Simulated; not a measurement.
Values are calculated unless marked as measured or tabulated.
All-electron atom: Mn+ in [Ar] 3d5 4s1.

Level of theory: scalar-relativistic Kohn-Sham, SCAN, spin-polarised, spherical densities, finite nucleus; open shells are filled with parallel spins first; meta-GGA in the generalised Kohn-Sham scheme; Fermi nuclear charge, rms radius 3.7057 fm (a radial shooting solver on a logarithmic mesh with Libxc functionals).

Energy parts (eV):
part                      energy
total                 -31527.692
kinetic                31877.529
electron-nucleus      -75076.394
Hartree                13097.982
exchange-correlation   -1426.810

Orbitals (lengths in bohr, moments of r in powers of bohr; r(max) is where P^2 peaks):
\begin{tabular}{lrrrrrr}
orbital & occ. & eigenvalue (eV) & <1/r> & <r^2> & <r> & r(max) \\ \hline
1s up & 1 & -6460.138 & 24.92 & 0.004992 & 0.06092 & 0.03988 \\
1s down & 1 & -6460.107 & 24.92 & 0.004992 & 0.06092 & 0.03988 \\
2s up & 1 & -761.3098 & 5.316 & 0.09207 & 0.2791 & 0.2322 \\
2s down & 1 & -758.3826 & 5.331 & 0.09152 & 0.2784 & 0.2320 \\
2p up & 3 & -644.3527 & 5.199 & 0.07524 & 0.2473 & 0.1886 \\
2p down & 3 & -642.1557 & 5.213 & 0.07467 & 0.2465 & 0.1883 \\
3s up & 1 & -99.3297 & 1.661 & 0.8335 & 0.8500 & 0.7362 \\
3s down & 1 & -92.4551 & 1.647 & 0.8442 & 0.8553 & 0.7373 \\
3p up & 3 & -66.6543 & 1.522 & 0.9610 & 0.9029 & 0.7528 \\
3p down & 3 & -59.8590 & 1.508 & 0.9731 & 0.9088 & 0.7552 \\
3d up & 5 & -16.7945 & 1.151 & 1.787 & 1.168 & 0.7619 \\
4s up & 1 & -13.0423 & 0.4838 & 8.254 & 2.691 & 2.296 \\
\end{tabular}

The highest occupied level is 4s up at -13.042 eV. The density falls to 0.001 e/bohr^3 at r = 3.87 bohr. For comparison, the ionisation energy in NIST's Atomic Spectra Database is 15.640 eV (measured). In exact Kohn-Sham theory the highest level is minus the ionisation energy, but local and semilocal functionals leave it too shallow, through self-interaction and a potential that decays too fast; potentials with the right tail come closer. Summed over all electrons, <r^2> = 25.31 bohr^2, which gives a Langevin (diamagnetic) susceptibility term of -20 x 10^-6 cm^3/mol. The electron density at the nucleus is 1.325e+04 e/bohr^3 (large components only). Spin moment in Bohr magnetons: 6.

Empty levels of this run are not shown, since the potential may be unsettled where no density lies.

Timing: the calculation behind this took 0.23 s on one thread (processor not recorded).
